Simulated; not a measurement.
The numbers below are computed, except where a source is named.
Rg I, configuration [Rn] 5f14 6d10 6f1 (a chosen configuration; the ground configuration is not known). Level of theory: Dirac Kohn-Sham, PBE, spin-unpolarised, spherical densities, point nucleus; open shells are shared between the two j in proportion to 2j + 1 (a radial shooting solver on a logarithmic mesh with Libxc functionals).

Spin-orbit splittings of the eigenvalues, e(l+1/2) - e(l-1/2), with zeta = 2 splitting/(2l+1) and mean radii in bohr:

| shell | occ. | splitting (eV) | zeta (eV) | <r> j=l-1/2 | <r> j=l+1/2 |
|---|---|---|---|---|---|
| 2p | 6 | 10360 | 6904 | 0.03180 | 0.04509 |
| 3p | 6 | 2500 | 1667 | 0.1002 | 0.1239 |
| 3d | 10 | 429.2 | 171.7 | 0.1056 | 0.1121 |
| 4p | 6 | 709.3 | 472.8 | 0.2282 | 0.2716 |
| 4d | 10 | 114.9 | 45.95 | 0.2631 | 0.2746 |
| 4f | 14 | 33.64 | 9.613 | 0.2540 | 0.2594 |
| 5p | 6 | 201.1 | 134.1 | 0.4696 | 0.5553 |
| 5d | 10 | 28.42 | 11.37 | 0.5889 | 0.6148 |
| 5f | 14 | 5.815 | 1.661 | 0.7237 | 0.7416 |
| 6p | 6 | 40.15 | 26.77 | 1.022 | 1.266 |
| 6d | 10 | 2.838 | 1.135 | 1.719 | 1.864 |
| 6f | 1 | 0.00001760 | 5.030e-06 | 17.32 | 17.32 |

Timing: the run behind this took 0.22 s on one thread (processor not recorded).
